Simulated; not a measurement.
Reactions of C3H8Si2, SMILES `C=C=C[SiH2][SiH3]`.

Calculated with an electronic-structure code (gas phase, PBE0-D4/def2-TZVP geometries, no zero-point term in ΔE). CCSD(T)/CBS is the MP2 limit (def2-TZVPP, def2-QZVPP) plus CCSD(T) − MP2 in def2-TZVPP, frozen cores. This one scheme is used for every species. Functionals use def2-TZVPP. Elements past krypton have def2 core potentials. For I outer-core shells are correlated without core-valence functions, which leaves a few kJ/mol of doubt a bond. Each species was taken in one conformer, which may not be the lowest.

```
                                                                 reaction  PBE0-D4 (kJ/mol)  ωB97X-V (kJ/mol)  B2PLYP (kJ/mol)  CCSD/CBS(def2) (kJ/mol)
                `C=C=C[SiH2][SiH3]` + `OBO` → `OBO[SiH2][SiH3]` + `C=C=C`               -59               -70              -70                      -72
              `C=C=C[SiH2][SiH3]` + `C=NC` → `C=NC[SiH3]` + `C=C=C[SiH3]`                20                12                9                       10
        `C=C=C[SiH2][SiH3]` + `O[SiH3]` → `[SiH3]O[SiH2][SiH3]` + `C=C=C`               -77               -86              -87                      -89
                  `C=C=C[SiH2][SiH3]` + `CC` → `CC[SiH2][SiH3]` + `C=C=C`                23                21               26                       22
  `C=C=C[SiH2][SiH3]` + `BN[SiH2]F` → `BN([SiH3])[SiH2]F` + `C=C=C[SiH3]`               -22               -35              -36                      -40
`C=C=C[SiH2][SiH3]` + `BN[SiH2]Cl` → `BN([SiH2][SiH3])[SiH2]Cl` + `C=C=C`               -21               -26              -20                      -28
                    `C=C=C[SiH2][SiH3]` + NH₃ → `C=C=CN` + `[SiH3][SiH3]`                69                68               70                       76
                 `C=C=C[SiH2][SiH3]` + CH₃OH → `CO[SiH3]` + `C=C=C[SiH3]`               -68               -85              -92                      -88
                     `C=C=C[SiH2][SiH3]` + HI → `[SiH3][SiH2]I` + `C=C=C`               -76               -74              -74                      -80
        `C=C=C[SiH2][SiH3]` + `N=C(O)F` → `N=C(F)O[SiH3]` + `C=C=C[SiH3]`               -43               -60              -66                      -66
```

Problem. Give the CCSD(T)/CBS values in the same order. (Best estimate.)

Solution. Computed: -69, 11, -86, 22, -38, -28, 77, -85, -79, -64 kJ/mol.

Largest T1 diagnostic: 0.013, for `OBO[SiH2][SiH3]`.

Wall-clock times of runs on species here (2 to 15 atoms): PBE0-D4/def2-TZVPP single point (24 runs), 0.35 to 7.5 s each on 2 to 4 threads, plus one NVIDIA H100 GPU for one of the runs; MP2/def2-QZVPP single point (18 runs), 4.3 to 57 s each on 2 to 4 threads, plus one NVIDIA H100 GPU for one of the runs; CCSD(T)/def2-TZVPP single point (24 runs), 0.8 s to 7.4 min each on 2 to 4 threads, plus one NVIDIA H100 GPU for one of the runs; PBE0-D4/def2-TZVP vibrational analysis (20 runs), 3.6 s to 3.4 min each on 2 to 4 threads. They ran on various AMD EPYC, Arm Neoverse and Intel Xeon processors (where recorded). Some hosts and some GPUs were shared, so the times are rough. The program was a development build.
